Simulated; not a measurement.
Geometry (Å), basis def2-QZVPPD:
```xyz
4

Os     0.00000     0.00000     0.00000
O      1.69517    -0.04379     0.00453
O     -0.80961     1.48979    -0.02461
O     -0.88556    -1.44600     0.02009
```

Output of a run of the program:

```
Functional definition: HF
integrals: 0.38 GiB planned
458 factors; integrals over basis functions are off by at most 1.2e0 eV
mean field: 0.84 GiB planned
mean field evaluation 1: about -8527.2620 eV, gradient 7.4e1 eV
mean field evaluation 2: about -8491.0032 eV, gradient 1.3e2 eV
mean field evaluation 4: about -8545.9942 eV, gradient 2.7e0 eV
mean field evaluation 8: about -8546.2352 eV, gradient 1.2e0 eV
mean field evaluation 16: about -8546.9570 eV, gradient 9.7e-1 eV
mean field evaluation 32: about -8366.4058 eV, gradient 6.0e2 eV
mean field evaluation 64: about -8354.6526 eV, gradient 6.0e2 eV
mean field evaluation 96: about -8489.4610 eV, gradient 5.9e2 eV
mean field evaluation 128: about -8547.7424 eV, gradient 1.0e1 eV
mean field evaluation 160: about -8537.9552 eV, gradient 4.3e0 eV
mean field evaluation 192: about -8536.8245 eV, gradient 4.4e1 eV
mean field evaluation 224: about -8547.2918 eV, gradient 6.3e0 eV
mean field evaluation 256: about -8546.7852 eV, gradient 1.7e0 eV
mean field evaluation 288: about -8545.9619 eV, gradient 5.2e0 eV
mean field evaluation 320: about -8542.5425 eV, gradient 5.3e0 eV
mean field evaluation 352: about -8545.9866 eV, gradient 3.1e-1 eV
mean field evaluation 384: about -8548.2617 eV, gradient 1.8e-4 eV
mean field -8548.26165283 eV, -314.1428215217 hartree, gradient 2.5e-6 eV, S^2 2.281496; 21 other end points of the search recorded, 0 dependent functions left out
7 core orbitals not correlated
723 factors; their error is unknown
reference -8548.26165283 eV, -314.1428215217 hartree; 13, 12 occupied and 266, 267 virtual orbitals, 723 factors
second order -26.09386279 eV of doubles, -0.00000000 eV of singles
Total energy: -8574.35551562 eV, -315.1017532921 hartree
```

Q: Write an input that produces this run.

A: This is not unique; one that fits is 
Input:
```yaml
crystal:
  periodic: [false, false, false]
  atoms:
    - {symbol: Os, position_ang: [-0.00000000, -0.00000000, 0.00000000]}
    - {symbol: O, position_ang: [1.69517397, -0.04378527, 0.00452600]}
    - {symbol: O, position_ang: [-0.80961245, 1.48979000, -0.02461470]}
    - {symbol: O, position_ang: [-0.88556152, -1.44600473, 0.02008869]}
basis:
  gaussian:
    orbitals: def2-QZVPPD.json
    fitting: {mean_field: def2-universal-jkfit, correlation: def2-QZVPPD-RIFIT.json}
total_charge: 1
magnetization: {spin_polarized: true, initial_magnetization: 1}
correlation: {method: mp2, electrons: outside_noble_gas}
```
A basis named .json is the Basis Set Exchange file of that set.

The determinant is spin-contaminated: <S^2> is 2.28 against 0.75 for a pure state.
